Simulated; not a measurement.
Values are calculated unless marked as measured or tabulated.
The radon ion Rn5+, configuration [Hg] 6p1. Code: a radial shooting solver on a logarithmic mesh with Libxc functionals. Model: scalar-relativistic Kohn-Sham, PBEsol, spin-polarised, spherical densities, point nucleus; open shells are filled with parallel spins first (spin-orbit coupling, left out, can overturn this in heavy ions).

Radial electron density D(r) = 4 pi r^2 rho(r):

```
   r/bohr * D(r) (the largest magnitude, 163, reaches the edge; | marks zero)
0.0006719 |  *
0.0009034 |    *
 0.001215 |      *
 0.001633 |         *
 0.002196 |              *
 0.002952 |                   *
 0.003969 |                          *
 0.005293 |                                 *
 0.007117 |                                      *
 0.009568 |                                        *
  0.01286 |                                       *
   0.0173 |                                    *
  0.02325 |                                     *
  0.03126 |                                             *
   0.0417 |                                                      *
  0.05606 |                                                    *
  0.07537 |                                            *
   0.1013 |                                               *
   0.1362 |                                                    *
   0.1832 |                                      *
   0.2463 |                              *
   0.3285 |                                    *
   0.4416 |                         *
   0.5937 |            *
   0.7982 |         *
    1.073 |     *
    1.443 |  *
     1.94 |*
    2.587 *
    3.479 *
    4.677 *
```

D(r) has 4 maxima, at r = 0.00972, 0.0466, 0.129, 0.326 bohr, and minima at 0.0192, 0.0823, 0.233 bohr, inside which lie 1.86, 10.90, 30.13 electrons.

The run behind this took 0.31 s of wall time on one thread (processor not recorded).
